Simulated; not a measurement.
Program: an electronic-structure code.

Input file:

```yaml
crystal:
  periodic: [false, false, false]
  atoms:
    - { symbol: C, position_ang: [-1.347495, -1.338293, -0.000275] }
    - { symbol: C, position_ang: [0.071914, -1.474239, 0.594662] }
    - { symbol: Si, position_ang: [0.811076, 0.198459, 1.011694] }
    - { symbol: F, position_ang: [-0.170457, 1.017307, 2.041875] }
    - { symbol: C, position_ang: [1.006597, 1.211406, -0.569184] }
    - { symbol: "N", position_ang: [-0.335536, 1.404107, -1.23963] }
    - { symbol: H, position_ang: [-2.05484, -0.985903, 0.761926] }
    - { symbol: H, position_ang: [-1.337619, -0.602806, -0.819677] }
    - { symbol: H, position_ang: [-1.714068, -2.299727, -0.382538] }
    - { symbol: H, position_ang: [0.725143, -1.966546, -0.137523] }
    - { symbol: H, position_ang: [0.048649, -2.121688, 1.480876] }
    - { symbol: H, position_ang: [2.116562, 0.04338, 1.627248] }
    - { symbol: H, position_ang: [1.528767, 2.165255, -0.367038] }
    - { symbol: H, position_ang: [1.64248, 0.649345, -1.269614] }
    - { symbol: H, position_ang: [-0.147122, 2.014418, -2.081138] }
    - { symbol: H, position_ang: [-0.86695, 2.062925, -0.607463] }
basis:
  gaussian: { orbitals: STO-3G }
hamiltonian:
  xc: pbe0
  dispersion: d4
md:
  timestep: 0.5
  n_steps: 25
  ensemble: nvt_langevin
  initial_velocities: maxwell_boltzmann
  seed: 826991
  friction: 0.05
scf:
  lower_state_search: "off"
```

Run as:

```bash
$ dft run input.yaml --threads 1 --pin off --max-ram 2048MiB --backend cpu --events-out ev --progress --plain --runs-dir out
```

**Question.** What does the program answer?

**Answer.** The input was rejected before any iteration.

```
Error: invalid value for `md.temperature`: is required — the nvt_* ensembles, npt_langevin and the maxwell_boltzmann velocity draw need a target temperature in K
```

Run time: the PBE0-D4/STO-3G dynamics run behind this (16 atoms in its input) lasted 0.03 s of wall time on one thread of Arm Neoverse V1. The host was shared with other jobs. The program was a development build.
